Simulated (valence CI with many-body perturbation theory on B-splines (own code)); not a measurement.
## Sg67+: magnetic and hyperfine properties of the levels

Method: valence CI with perturbative core correlation (CI+MBPT): three valence electrons over a frozen Dirac-Fock core [Kr], radial functions for each j: 7 s, 7 p, 8 d, 6 f, 4 g, 1 h, with the one-electron correlation potential Σ1 (screened to all orders), the two-electron term Σ2, the three-electron term Σ3, Breit, model QED; selected single and double excitations, second order for the rest, scaled by the run's own slope (own B-spline code, finite nucleus).

The last digits are not significant, and no measured levels were compared; by estimate large intervals hold to a few tenths of a per cent, small ones and those within an open d or f shell to about a per cent. Excitations out of the core, of the other parity, are not computed and may begin above about 230 eV (a cautious bound); beyond it only levels of the ground parity were kept, without lifetimes.

A/g_I is the dipole constant over the nuclear g factor μ/I (μ in nuclear magnetons, uniformly magnetised nucleus), B/Q the quadrupole constant per barn. Both hold the static response of the core; the bare values leave it out. Large factors of s and p1/2 electrons are usually good to 5 to 10 %; those of open d and f shells near neutrality can be off by tens of per cent, and small factors of p3/2, d and f electrons come from cancelling terms and can be off by a factor of two or in sign, in half-filled shells by more. B is blank for J = 1/2, where it vanishes, and for nearly pure S terms. Energies count from the lowest level.

Levels are named by their leading jj configuration (3d3/2^4 stands for four electrons in 3d with j = 3/2), which in mixed levels can hold well under half, so a name can repeat and another be missing. Letters in brackets count levels of one name in rising energy.

```
                    Level  E (× 10³ cm⁻¹)      g  A/g_I (MHz)  A/g_I bare  B/Q (MHz/b)  B/Q bare
          (4d3/2^3) J=3/2            0.00  0.762       125000      123000       -98300    -95500
(4d3/2^2 4d5/2) J=5/2 [a]          933.89  1.060        67700       68400       -54500    -53300
    (4d3/2^2 4d5/2) J=3/2          961.54  1.146        53000       54600       -10500    -10100
    (4d3/2^2 4d5/2) J=9/2          987.44  1.018        78400       78900        96900     92800
    (4d3/2^2 4d5/2) J=7/2          991.30  1.026        75900       76400        41800     40000
    (4d3/2^2 4d5/2) J=1/2          991.47  1.760       -67600      -60500                       
(4d3/2^2 4d5/2) J=5/2 [b]          1119.9  1.191        44700       46700       160000    154000
(4d3/2 4d5/2^2) J=7/2 [a]          1912.5  1.141        50800       52200       -23300    -22800
    (4d3/2 4d5/2^2) J=9/2          1941.8  1.125        56300       57700        17300     15900
(4d3/2 4d5/2^2) J=3/2 [a]          1963.6  1.086        65700       66800       -84700    -81700
(4d3/2 4d5/2^2) J=5/2 [a]          1980.1  1.340         9510       12600        90300     87000
    (4d3/2 4d5/2^2) J=1/2          1980.2  1.556       -37300      -32500                       
   (4d3/2 4d5/2^2) J=11/2          1990.3  1.080        64800       65700       181000    175000
(4d3/2 4d5/2^2) J=7/2 [b]          2033.6  1.069        68100       69000        39200     38300
(4d3/2 4d5/2^2) J=5/2 [b]          2037.6  1.063        70900       71800       -31700    -30500
(4d3/2 4d5/2^2) J=3/2 [b]          2143.8  0.840       116000      115000       124000    120000
          (4d5/2^3) J=9/2          2921.5  1.178        43100       44900         4510      4380
          (4d5/2^3) J=3/2          2988.8  1.175        43400       45100         1420      1340
          (4d5/2^3) J=5/2          3039.7  1.178        43200       44900         4110      3980
```

Timing: the run behind this took 28 s of wall time on one thread of Intel Xeon at 2.3 GHz. The host was shared with other jobs.
